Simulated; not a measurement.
Po VI, configuration [Xe] 4f14 5d10 6s1.

Method: Dirac Kohn-Sham, PBE, spin-unpolarised, spherical densities, point nucleus; computed with a radial shooting solver on a logarithmic mesh with Libxc functionals.

Energy parts (Ry):
| part | energy |
|---|---|
| total | -44484.7055 |
| kinetic | 52289.8561 |
| electron-nucleus | -112688.4941 |
| Hartree | 16724.8811 |
| exchange-correlation | -810.9487 |

Orbitals (lengths in bohr, moments of r in powers of bohr):
orbital  occ.  eigenvalue (Ry)      <r>       <r^4>
1s1/2       2        -6847.905  0.01553   3.131e-07
2s1/2       2        -1238.076  0.06464  0.00004441
2p1/2       2        -1190.015  0.05291  0.00002605
2p3/2       4        -1009.422  0.06208  0.00004326
3s1/2       2        -303.5105   0.1681    0.001597
3p1/2       2        -281.8172   0.1587    0.001378
3p3/2       4        -241.2408   0.1754    0.002000
3d3/2       4        -205.9110   0.1521    0.001301
3d5/2       6        -197.3458   0.1571    0.001452
4s1/2       2        -73.69673   0.3698     0.03439
4p1/2       2        -64.22774   0.3704     0.03602
4p3/2       4        -54.15995   0.4052     0.05121
4d3/2       4        -38.81485   0.4078     0.05782
4d5/2       6        -36.93661   0.4188     0.06409
4f5/2       6        -16.98117   0.4259     0.08885
5s1/2       2        -16.62041   0.8092      0.7660
4f7/2       8        -16.54150   0.4319     0.09386
5p1/2       2        -13.28610   0.8578      1.0000
5p3/2       4        -11.28227   0.9433       1.463
5d3/2       4         -6.55301    1.126       3.284
5d5/2       6         -6.28926    1.160       3.695
6s1/2       1         -4.81678    1.836       19.71

The highest occupied level is 6s1/2 at -65.536 eV. Summed over all electrons, <r^2> = 32.88 bohr^2, which gives a Langevin (diamagnetic) susceptibility term of -26 x 10^-6 cm^3/mol. For comparison, the ionisation energy in NIST's Atomic Spectra Database is 69 eV (theoretical). In exact Kohn-Sham theory the highest level is minus the ionisation energy, but local and semilocal functionals leave it too shallow, through self-interaction and a potential that decays too fast; potentials with the right tail come closer.

Beside tabulated values, note that spin-unpolarised runs miss the spin-polarisation part of the exchange energy of open shells.

Run time: the calculation behind this needed 0.23 s of wall time on one thread (processor not recorded).
